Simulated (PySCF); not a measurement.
Isomers of CH3B2N. Gas-phase values, no solvent. One relaxed conformer stands for each flexible species; it need not be the lowest. All were run as closed-shell singlets, which need not be the ground state where the gap is small. Strings in code marks are SMILES.

The HOMO–LUMO gap from two functionals at the same geometries (PBE0-D3(BJ)/def2-TZVP), both in PySCF: PBE-D3(BJ)/def2-TZVP and ωB97X-D3(BJ)/def2-TZVP. 

```json
[
 {"species": "`B1=C(N)B1`", "PBE-D3(BJ)/def2-TZVP (eV)": "2.51"},
 {"species": "`B=BN=C`", "PBE-D3(BJ)/def2-TZVP (eV)": "0.74"},
 {"species": "`B=C=BN`", "PBE-D3(BJ)/def2-TZVP (eV)": "3.40"},
 {"species": "`B=NB=C`", "PBE-D3(BJ)/def2-TZVP (eV)": "2.46"},
 {"species": "`C=BB=N`", "PBE-D3(BJ)/def2-TZVP (eV)": "2.51"},
 {"species": "`BB=C=N`", "PBE-D3(BJ)/def2-TZVP (eV)": "1.22"}
]
```

**Question.** What does ωB97X-D3(BJ)/def2-TZVP give for each?

**Answer.** 
- `B1=C(N)B1`: 8.78
- `B=BN=C`: 6.72
- `B=C=BN`: 9.57
- `B=NB=C`: 8.68
- `C=BB=N`: 9.01
- `BB=C=N`: 7.61
Over these rows, drawn at random from the members with no instability flagged (it was tested for open shells, ions and some series alone), PBE minus ωB97X-D3(BJ): mean -6.26 eV, from -6.50 eV to -5.97 eV.
